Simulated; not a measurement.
Isolated molecules relaxed with PBE0-D4/def2-TZVP; ΔE leaves out vibrations. CCSD(T)/CBS is the MP2 limit (def2-TZVPP, def2-QZVPP) plus CCSD(T) − MP2 in def2-TZVPP, frozen cores. This one scheme is used for every species. Functionals use def2-TZVPP. Each species was taken in one conformer, which may not be the lowest.

Reaction (cleavage of the Si–B bond): `CO[SiH2]BO` + NH₃ → `CO[SiH2]N` + `BO`

CCSD(T)/CBS gives -83.5 kJ/mol.

(1) Another level gave -67.6 kJ/mol. Which?
A. PBE0/def2-TZVPP
B. B2PLYP/def2-TZVPP
C. PBE/def2-TZVPP
D. r2SCAN-D4/def2-TZVPP

Largest T1 diagnostic among the species: 0.014.

Results:

(1) C. PBE -67.6, B2PLYP -87.6, PBE0 -75.0, r2SCAN-D4 -79.6 kJ/mol.

In def2-TZVPP, CCSD(T) changes the Hartree–Fock value by +21.4 kJ/mol (the triples alone add +2.9 kJ/mol) and MP2 changes it by +13.3 kJ/mol. From PBE to PBE0 (25 % exact exchange), in def2-TZVPP and without D4, ΔE moves by −7.4 kJ/mol.

CCSD(T)/CBS has its own doubt, a few kJ/mol and more with outer-core shells, so smaller differences from it don't rank the levels.

Wall times of runs on species here (4 to 12 atoms): PBE0-D4/def2-TZVPP single point (4 runs), 0.46 to 3.4 s each on 2 to 4 threads; MP2/def2-QZVPP single point, 24 s on 4 threads. They ran on AMD EPYC 7R13 or Arm Neoverse V1 (where recorded). Some hosts were shared with other jobs. The program was a development build.
